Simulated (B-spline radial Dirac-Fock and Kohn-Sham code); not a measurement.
## Cross section and asymmetry of the 6p1/2 subshell of Bk⁷⁺

System: the Bk⁷⁺ ion in the configuration [Rn] 5f4. The computed 6p1/2 threshold is 130.2 eV; without correlation, outer thresholds are uncertain by 1 to 2 eV. With an open shell the threshold is an average over the terms of the final ion.

Method: a relativistic central-field model (Hartree-Slater potential of the initial state, Latter tail, multipole expansion of the photon field, Dirac-Fock thresholds). Computed with a radial atomic solver. Interchannel coupling and autoionising resonances are not included, so magnitudes near threshold are approximate.

```csv
kinetic energy (eV),σ (Mb),β
1.5,0.256,1.74
2.3,0.251,1.72
3.7,0.243,1.68
5.7,0.232,1.64
9.0,0.215,1.59
14.0,0.195,1.51
21.9,0.175,1.41
34.2,0.134,1.23
53.5,0.0958,1.00
83.7,0.0618,0.71
130.9,0.0362,0.38
204.6,0.0202,0.09
319.9,0.0113,0.01
```

The cross section shows no minimum in this range. It is largest at the lowest energy, 0.256 Mb. β ranges from 0.00 (at 255.8 eV) to 1.74.

Run: 16 s of CPU time on 1 thread of Neoverse-N1 (shared host), peak memory 0.41 GiB.
